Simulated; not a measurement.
Relaxation of C3H10Si (intended: SMILES CC[SiH2]C; all coordinates scaled by 0.85). Method: B3LYP (VWN5)/def2-TZVP, restricted as run.

Input:
```yaml
crystal:
  periodic: [false, false, false]
  atoms:
    - { symbol: C, position_ang: [1.3339, 0.4578, -0.5612] }
    - { symbol: C, position_ang: [0.8301, 0.1986, 0.603] }
    - { symbol: Si, position_ang: [-0.4556, -0.7351, 0.4813] }
    - { symbol: C, position_ang: [-1.6146, 0.0246, -0.2932] }
    - { symbol: H, position_ang: [2.1057, 0.9911, -0.4577] }
    - { symbol: H, position_ang: [0.7127, 0.9307, -1.0918] }
    - { symbol: H, position_ang: [1.5775, -0.3421, -1.0] }
    - { symbol: H, position_ang: [1.4744, -0.2425, 1.1329] }
    - { symbol: H, position_ang: [0.585, 1.004, 1.0297] }
    - { symbol: H, position_ang: [-0.1581, -1.7823, -0.1324] }
    - { symbol: H, position_ang: [-0.8563, -1.0279, 1.6281] }
    - { symbol: H, position_ang: [-1.8114, 0.8329, 0.1508] }
    - { symbol: H, position_ang: [-2.385, -0.5185, -0.3139] }
    - { symbol: H, position_ang: [-1.3382, 0.2088, -1.1755] }
basis:
  gaussian: { orbitals: def2-TZVP }
hamiltonian:
  xc: b3lyp5
magnetization:
  spin_polarized: false
relax:
  f_tol: 0.004
  max_steps: 150
  escape_saddle: false
```

Output:

```
[...]
relax step   1: F+E_penalty+E_count = -11140.88475799 eV  Δ(F+E_penalty+E_count) = +0.000e0 eV  max|allowed force component| = 7.214e0 eV/Å  Δτ_max = 0.0000 Å  (26 SCF iters, accepted)
these checks for a lower state are left out or cut short: starts, cluster_reference, orbital_swaps, neighbouring_geometries, increment
integrals: 0.11 GiB planned
1241 factors; their error is unknown
mean field: 0.98 GiB planned
mean field -11148.45590849 eV, -409.6981979421 hartree, gradient 1.6e-5 eV, S^2 0.000000; 0 other end points of the search recorded, 0 dependent functions left out
the calculation of the forces begins
reference -11148.45618677 eV, -409.6982081688 hartree; 21, 21 occupied and 169, 169 virtual orbitals, 1241 factors
relax step   2: F+E_penalty+E_count = -11148.45590849 eV  Δ(F+E_penalty+E_count) = -7.571e0 eV  max|allowed force component| = 2.706e0 eV/Å  Δτ_max = 0.1934 Å  (34 SCF iters, accepted)
these checks for a lower state are left out or cut short: starts, cluster_reference, orbital_swaps, neighbouring_geometries, increment
integrals: 0.10 GiB planned
1241 factors; their error is unknown
mean field: 0.95 GiB planned
mean field evaluation 32: about -11150.3456 eV, gradient 2.1e-5 eV
mean field -11150.34555707 eV, -409.7676412465 hartree, gradient 2.1e-5 eV, S^2 0.000000; 0 other end points of the search recorded, 0 dependent functions left out
the calculation of the forces begins
reference -11150.34584768 eV, -409.7676519264 hartree; 21, 21 occupied and 169, 169 virtual orbitals, 1241 factors
relax step   3: F+E_penalty+E_count = -11150.34555707 eV  Δ(F+E_penalty+E_count) = -1.890e0 eV  max|allowed force component| = 7.921e-1 eV/Å  Δτ_max = 0.1880 Å  (28 SCF iters, accepted)
these checks for a lower state are left out or cut short: starts, cluster_reference, orbital_swaps, neighbouring_geometries, increment
integrals: 0.10 GiB planned
1241 factors; their error is unknown
mean field: 0.94 GiB planned
mean field -11150.45909064 eV, -409.7718135284 hartree, gradient 2.1e-5 eV, S^2 0.000000; 0 other end points of the search recorded, 0 dependent functions left out
the calculation of the forces begins
reference -11150.45938792 eV, -409.7718244533 hartree; 21, 21 occupied and 169, 169 virtual orbitals, 1241 factors
relax step   4: F+E_penalty+E_count = -11150.45909064 eV  Δ(F+E_penalty+E_count) = -1.135e-1 eV  max|allowed force component| = 7.946e-1 eV/Å  Δτ_max = 0.1699 Å  (28 SCF iters, accepted)
these checks for a lower state are left out or cut short: starts, cluster_reference, orbital_swaps, neighbouring_geometries, increment
integrals: 0.10 GiB planned
1241 factors; their error is unknown
mean field: 0.94 GiB planned
mean field -11150.48249015 eV, -409.7726734444 hartree, gradient 2.1e-5 eV, S^2 0.000000; 0 other end points of the search recorded, 0 dependent functions left out
the calculation of the forces begins
reference -11150.48278624 eV, -409.7726843256 hartree; 21, 21 occupied and 169, 169 virtual orbitals, 1241 factors
relax step   5: F+E_penalty+E_count = -11150.48249015 eV  Δ(F+E_penalty+E_count) = -2.340e-2 eV  max|allowed force component| = 1.912e-1 eV/Å  Δτ_max = 0.0631 Å  (28 SCF iters, accepted)
these checks for a lower state are left out or cut short: starts, cluster_reference, orbital_swaps, neighbouring_geometries, increment
integrals: 0.10 GiB planned
1241 factors; their error is unknown
mean field: 0.94 GiB planned
mean field -11150.48452490 eV, -409.7727482201 hartree, gradient 2.1e-5 eV, S^2 0.000000; 0 other end points of the search recorded, 0 dependent functions left out
the calculation of the forces begins
reference -11150.48482093 eV, -409.7727590993 hartree; 21, 21 occupied and 169, 169 virtual orbitals, 1241 factors
relax step   6: F+E_penalty+E_count = -11150.48452490 eV  Δ(F+E_penalty+E_count) = -2.035e-3 eV  max|allowed force component| = 2.111e-2 eV/Å  Δτ_max = 0.0215 Å  (30 SCF iters, accepted)
these checks for a lower state are left out or cut short: starts, cluster_reference, orbital_swaps, neighbouring_geometries, increment
integrals: 0.10 GiB planned
1241 factors; their error is unknown
mean field: 0.94 GiB planned
mean field -11150.48481780 eV, -409.7727589842 hartree, gradient 2.1e-5 eV, S^2 0.000000; 0 other end points of the search recorded, 0 dependent functions left out
the calculation of the forces begins
reference -11150.48511388 eV, -409.7727698649 hartree; 21, 21 occupied and 169, 169 virtual orbitals, 1241 factors
relax step   7: F+E_penalty+E_count = -11150.48481780 eV  Δ(F+E_penalty+E_count) = -2.929e-4 eV  max|allowed force component| = 4.543e-3 eV/Å  Δτ_max = 0.0189 Å  (29 SCF iters, accepted)
these checks for a lower state are left out or cut short: starts, cluster_reference, orbital_swaps, neighbouring_geometries, increment
integrals: 0.10 GiB planned
1241 factors; their error is unknown
mean field: 0.94 GiB planned
mean field evaluation 64: about -11150.4850 eV, gradient 2.1e-4 eV
mean field -11150.48495459 eV, -409.7727640110 hartree, gradient 2.1e-5 eV, S^2 0.000000; 0 other end points of the search recorded, 0 dependent functions left out
the calculation of the forces begins
reference -11150.48525073 eV, -409.7727748941 hartree; 21, 21 occupied and 169, 169 virtual orbitals, 1241 factors
relax step   8: F+E_penalty+E_count = -11150.48495459 eV  Δ(F+E_penalty+E_count) = -1.368e-4 eV  max|allowed force component| = 1.398e-2 eV/Å  Δτ_max = 0.0261 Å  (29 SCF iters, accepted)
these checks for a lower state are left out or cut short: starts, cluster_reference, orbital_swaps, neighbouring_geometries, increment
integrals: 0.10 GiB planned
1241 factors; their error is unknown
mean field: 0.94 GiB planned
mean field -11150.48497649 eV, -409.7727648158 hartree, gradient 2.1e-5 eV, S^2 0.000000; 0 other end points of the search recorded, 0 dependent functions left out
the calculation of the forces begins
reference -11150.48527263 eV, -409.7727756986 hartree; 21, 21 occupied and 169, 169 virtual orbitals, 1241 factors
relax step   9: F+E_penalty+E_count = -11150.48497649 eV  Δ(F+E_penalty+E_count) = -2.190e-5 eV  max|allowed force component| = 5.370e-3 eV/Å  Δτ_max = 0.0063 Å  (30 SCF iters, accepted)
these checks for a lower state are left out or cut short: starts, cluster_reference, orbital_swaps, neighbouring_geometries, increment
integrals: 0.10 GiB planned
1241 factors; their error is unknown
mean field: 0.94 GiB planned
mean field -11150.48498694 eV, -409.7727651997 hartree, gradient 2.1e-5 eV, S^2 0.000000; 0 other end points of the search recorded, 0 dependent functions left out
the calculation of the forces begins
reference -11150.48528308 eV, -409.7727760827 hartree; 21, 21 occupied and 169, 169 virtual orbitals, 1241 factors
relax step  10: F+E_penalty+E_count = -11150.48498694 eV  Δ(F+E_penalty+E_count) = -1.045e-5 eV  max|allowed force component| = 1.783e-3 eV/Å  Δτ_max = 0.0057 Å  (31 SCF iters, accepted)
integrals: 0.10 GiB planned
1241 factors; their error is unknown
mean field: 0.94 GiB planned
mean field evaluation 96: about -11150.4808 eV, gradient 3.9e-2 eV
mean field -11150.48498694 eV, -409.7727651997 hartree, gradient 2.1e-5 eV, S^2 0.000000; 1 other end points of the search recorded, 0 dependent functions left out
the calculation of the forces begins
reference -11150.48528308 eV, -409.7727760827 hartree; 21, 21 occupied and 169, 169 virtual orbitals, 1241 factors
Total energy: -11150.48528308 eV, -409.7727760827 hartree
Atom 0 at     1.632091     0.575439    -0.663038 Å, force    -0.000647    -0.000285     0.001783 eV/Å
Atom 1 at     0.996676     0.217045     0.688345 Å, force     0.000238     0.000226    -0.000373 eV/Å
Atom 2 at    -0.558240    -0.847627     0.583219 Å, force    -0.000411     0.000475    -0.000790 eV/Å
Atom 3 at    -1.952945     0.003289    -0.349479 Å, force     0.000590    -0.001055     0.001331 eV/Å
Atom 4 at     2.537177     1.173886    -0.533733 Å, force     0.001223     0.000328     0.000598 eV/Å
Atom 5 at     0.948465     1.153245    -1.289501 Å, force    -0.001163     0.001018    -0.000848 eV/Å
Atom 6 at     1.909810    -0.320559    -1.223586 Å, force     0.000394    -0.001707    -0.000879 eV/Å
Atom 7 at     1.722345    -0.317461     1.310693 Å, force     0.000054     0.000022     0.000145 eV/Å
Atom 8 at     0.749776     1.130627     1.240567 Å, force    -0.000244     0.000199    -0.000124 eV/Å
Atom 9 at    -0.227403    -2.130494    -0.095869 Å, force     0.000235     0.000346     0.000463 eV/Å
Atom 10 at    -1.016031    -1.173092     1.960980 Å, force     0.000339    -0.000204    -0.000624 eV/Å
Atom 11 at    -2.231447     0.944367     0.131003 Å, force     0.000058     0.000915     0.000497 eV/Å
Atom 12 at    -2.841312    -0.631625    -0.378526 Å, force    -0.000842    -0.000511    -0.000041 eV/Å
Atom 13 at    -1.668863     0.223059    -1.380973 Å, force     0.000175     0.000232    -0.001137 eV/Å
Dipole moment:     0.025567     0.151376    -0.053167 e Å
```

Vibrations at the relaxed geometry, end of the output:

```
Atom 6 at     1.909810    -0.320559    -1.223586 Å, force     0.000408    -0.001716    -0.000871 eV/Å
Atom 7 at     1.722345    -0.317461     1.310693 Å, force     0.000050     0.000019     0.000133 eV/Å
Atom 8 at     0.749776     1.130627     1.240566 Å, force    -0.000260     0.000199    -0.000146 eV/Å
Atom 9 at    -0.227403    -2.130494    -0.095869 Å, force     0.000240     0.000347     0.000461 eV/Å
Atom 10 at    -1.016031    -1.173092     1.960980 Å, force     0.000344    -0.000206    -0.000625 eV/Å
Atom 11 at    -2.231447     0.944367     0.131003 Å, force     0.000047     0.000913     0.000503 eV/Å
Atom 12 at    -2.841312    -0.631625    -0.378526 Å, force    -0.000842    -0.000507    -0.000037 eV/Å
Atom 13 at    -1.668863     0.223059    -1.380973 Å, force     0.000174     0.000236    -0.001150 eV/Å
Dipole moment:     0.025567     0.151376    -0.053167 e Å
Vibrations: 79.07 152.87 164.11 224.03 282.59 492.48 604.74 616.25 681.57 726.65 782.47 890.09 910.28 960.27 980.28 995.24 1037.72 1265.79 1270.34 1292.02 1415.50 1454.20 1462.58 1464.79 1501.34 1506.94 2189.64 2194.95 3010.99 3022.07 3027.44 3041.58 3076.05 3082.93 3095.73 3098.42 cm⁻¹, zero-point energy 3.226938 eV
```

Outcome: the intended bonds are there; minimum. Bonds are judged by distance (1.2 times the sum of covalent radii, 1.32 for bridging hydrogen, 1.5 where pieces are held stiffly; atoms across a flat four-ring of two O, N, S or halogen bridges, and doubly bridged s-block atoms, are not joined).
